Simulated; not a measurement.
Reactions of `C[Si](C)(C)[Al]([F])[F]`.

Computed with an electronic-structure code on PBE0-D4/def2-TZVP structures; ΔE is electronic, products minus reactants. CCSD(T)/CBS is the MP2 limit (def2-TZVPP, def2-QZVPP) plus CCSD(T) − MP2 in def2-TZVPP, frozen cores. This one scheme is used for every species. Functionals use def2-TZVPP. B3LYP here is the variant with VWN-RPA as its local correlation; programs differ in this. For Br, Ga, Se outer-core shells are correlated without core-valence functions, which leaves a few kJ/mol of doubt a bond. Scalar relativity is left out up to krypton. One conformer a species, not always the lowest. Close contacts that the SMILES don't draw, and that count in the energies: H···Al 1.92 Å in `B[S][Al]([F])[F]`; Al···F 1.99 Å in `[F][Al]([F])[S][AlH2]`.

```json
{"reaction": "`C[Si](C)(C)[Al]([F])[F]` + `C[Se][GaH2]` → `C[Se][Al]([F])[F]` + `C[Si](C)(C)[GaH2]`", "CCSD(T)/CBS(def2) (kcal/mol)": "0.6"}
{"reaction": "`C[Si](C)(C)[Al]([F])[F]` + `C[SeH]` → `C[Se][Al]([F])[F]` + `C[SiH](C)C`", "CCSD(T)/CBS(def2) (kcal/mol)": "?"}
{"reaction": "`C[Si](C)(C)[Al]([F])[F]` + `BS` → `B[S][Al]([F])[F]` + `C[SiH](C)C`", "CCSD(T)/CBS(def2) (kcal/mol)": "-25.0"}
{"reaction": "`C[Si](C)(C)[Al]([F])[F]` + H–F → `[F][Al]([F])[F]` + `C[SiH](C)C`", "CCSD(T)/CBS(def2) (kcal/mol)": "-40.2"}
{"reaction": "`C[Si](C)(C)[Al]([F])[F]` + `[F][Al]([Cl])[Br]` → `[F][Al]([F])[Br]` + `C[Si](C)(C)[Al]([F])[Cl]`", "CCSD(T)/CBS(def2) (kcal/mol)": "0.1"}
{"reaction": "`C[Si](C)(C)[Al]([F])[F]` + `BC1CC1` → `[F][Al]([F])[CH]1CC1` + `B[Si](C)(C)C`", "CCSD(T)/CBS(def2) (kcal/mol)": "12.9"}
{"reaction": "`C[Si](C)(C)[Al]([F])[F]` + `B[S][AlH2]` → `[F][Al]([F])[S][AlH2]` + `B[Si](C)(C)C`", "CCSD(T)/CBS(def2) (kcal/mol)": "?"}
{"reaction": "`C[Si](C)(C)[Al]([F])[F]` + `N#[C][Ga]([Cl])[Cl]` → `C[Si](C)(C)[Ga]([Cl])[Cl]` + `N#[C][Al]([F])[F]`", "CCSD(T)/CBS(def2) (kcal/mol)": "?"}
{"reaction": "`C[Si](C)(C)[Al]([F])[F]` + `OBF` → `C[Si](C)(C)OBF` + `[F][AlH][F]`", "CCSD(T)/CBS(def2) (kcal/mol)": "-26.2"}
```

Problem. Fill in the missing values. (An estimate is asked.)

Solution. Computed: `C[Si](C)(C)[Al]([F])[F]` + `C[SeH]` → `C[Se][Al]([F])[F]` + `C[SiH](C)C`: -26.4 kcal/mol; `C[Si](C)(C)[Al]([F])[F]` + `B[S][AlH2]` → `[F][Al]([F])[S][AlH2]` + `B[Si](C)(C)C`: -5.0 kcal/mol; `C[Si](C)(C)[Al]([F])[F]` + `N#[C][Ga]([Cl])[Cl]` → `C[Si](C)(C)[Ga]([Cl])[Cl]` + `N#[C][Al]([F])[F]`: -15.6 kcal/mol.

Largest T1 diagnostic: 0.015, for `B[S][Al]([F])[F]`.

Wall times of runs on species here (2 to 17 atoms): PBE0-D4/def2-TZVPP single point (24 runs), 0.15 to 6 s each on 2 to 4 threads, plus one NVIDIA H100 GPU for 5 of the runs; CCSD(T)/def2-QZVPP single point (5 runs), 0.75 to 80 s each on 2 to 4 threads, plus one NVIDIA H100 GPU for one of the runs; PBE0-D4/def2-TZVP relaxation (24 runs), 0.76 s to 1.9 min each on 2 to 4 threads, plus one NVIDIA H100 GPU for 5 of the runs; PBE0-D4/def2-TZVP vibrational analysis (20 runs), 1.2 s to 4.7 min each on 2 to 4 threads, plus one NVIDIA H100 GPU for 3 of the runs. They ran on various AMD EPYC, Arm Neoverse and Intel Xeon processors (where recorded). Some hosts and some GPUs were shared, and the program was a development build.
